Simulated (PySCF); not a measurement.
Isomers of C7H10, mass 94.078 u with the commonest isotopes. Method: PBE0-D3(BJ)/def2-SVP geometry optimisation, gas phase (PySCF 2.14.0). One conformer each, none proved a minimum here; rigid rotors.

Question: Order these by out-of-plane moment Σ m c² = (Ia + Ib − Ic)/2, largest first.
A. `[CH2:1]=[CH:2]/[CH:3]=[CH:4]\[CH2:5][CH:6]=[CH2:7]` with C1–C2–C3–C4 180°, C3–C4–C5–C6 -114°, C4–C5–C6–C7 -116°
B. `[CH2:1]=[CH:2][C@@:3]12[CH2:4][C@@H:5]1[C@@H:6]2[CH3:7]` with C1–C2–C3–C4 170°
C. `[CH:1]#[C:2][CH:3]1[CH2:4][CH2:5][CH2:6][CH2:7]1` with C2–C3–C4–C5 119°, C3–C4–C5–C6 29°, C4–C5–C6–C7 -43°, C5–C6–C7–C3 40°
D. `[CH2:1]=[C:2]1[CH:3]=[C:4]1[CH2:5][CH2:6][CH3:7]` with C3–C4–C5–C6 0°, C4–C5–C6–C7 180°
E. `[CH:1]#[C:2]/[CH:3]=[C:4](/[CH3:5])[CH2:6][CH3:7]` with C3–C4–C6–C7 96°

Answer: B (24.22 u·Å²), C (21.15 u·Å²), E (15.97 u·Å²), A (15.48 u·Å²), D (4.69 u·Å²).

Question: Order these by rotational constant C, smallest first.
A. `[CH2:1]=[CH:2]/[CH:3]=[CH:4]\[CH2:5][CH:6]=[CH2:7]` with C1–C2–C3–C4 180°, C3–C4–C5–C6 -114°, C4–C5–C6–C7 -116°
B. `[CH:1]#[C:2][CH:3]1[CH2:4][CH2:5][CH2:6][CH2:7]1` with C2–C3–C4–C5 119°, C3–C4–C5–C6 29°, C4–C5–C6–C7 -43°, C5–C6–C7–C3 40°
C. `[CH2:1]=[CH:2][C@@:3]12[CH2:4][C@@H:5]1[C@@H:6]2[CH3:7]` with C1–C2–C3–C4 170°
D. `[CH:1]#[C:2]/[CH:3]=[C:4](/[CH3:5])[CH2:6][CH3:7]` with C3–C4–C6–C7 96°
E. `[CH2:1]=[C:2]1[CH:3]=[C:4]1[CH2:5][CH2:6][CH3:7]` with C3–C4–C5–C6 0°, C4–C5–C6–C7 180°

Answer: A (981.6 MHz), E (1026 MHz), D (1355 MHz), B (1580 MHz), C (1690 MHz).

Question: Order these by dipole moment, smallest first.
A. `[CH:1]#[C:2]/[CH:3]=[C:4](/[CH3:5])[CH2:6][CH3:7]` with C3–C4–C6–C7 96°
B. `[CH:1]#[C:2][CH:3]1[CH2:4][CH2:5][CH2:6][CH2:7]1` with C2–C3–C4–C5 119°, C3–C4–C5–C6 29°, C4–C5–C6–C7 -43°, C5–C6–C7–C3 40° (cyclopentylacetylene)
C. `[CH2:1]=[C:2]1[CH:3]=[C:4]1[CH2:5][CH2:6][CH3:7]` with C3–C4–C5–C6 0°, C4–C5–C6–C7 180°
D. `[CH2:1]=[CH:2][C@@:3]12[CH2:4][C@@H:5]1[C@@H:6]2[CH3:7]` with C1–C2–C3–C4 170°
E. `[CH2:1]=[CH:2]/[CH:3]=[CH:4]\[CH2:5][CH:6]=[CH2:7]` with C1–C2–C3–C4 180°, C3–C4–C5–C6 -114°, C4–C5–C6–C7 -116°

Answer: E (0.15 D), D (0.46 D), B (0.93 D), A (1.20 D), C (2.74 D).

```
                    SMILES  point group  Ia (u·Å²)  Ib (u·Å²)  Ic (u·Å²)      κ  μa (D)  μb (D)  μc (D)
              C=C/C=C\CC=C           C1      54.61     491.21     514.85  -0.99    0.08    0.04    0.12
               C=C1C=C1CCC           Cs      52.44     449.30     492.35  -0.98    2.63    0.78    0.00
             C#C/C=C(/C)CC           C1     136.35     268.68     373.09  -0.55    1.19    0.14    0.08
C=C[C@@]12C[C@@H]1[C@@H]2C           C1     116.72     230.83     299.12  -0.62    0.05    0.29    0.36
                C#CC1CCCC1           C1      88.03     274.09     319.82  -0.87    0.92    0.01    0.15
```

Cost: 5 timed runs behind this (PBE0-D3(BJ)/def2-SVP geometry optimisation; inputs of 17 atoms) needed 39 to 61 s of wall time each (median 53 s), on one thread of Arm Neoverse V1 (where recorded). Some hosts were shared, so the times are rough.
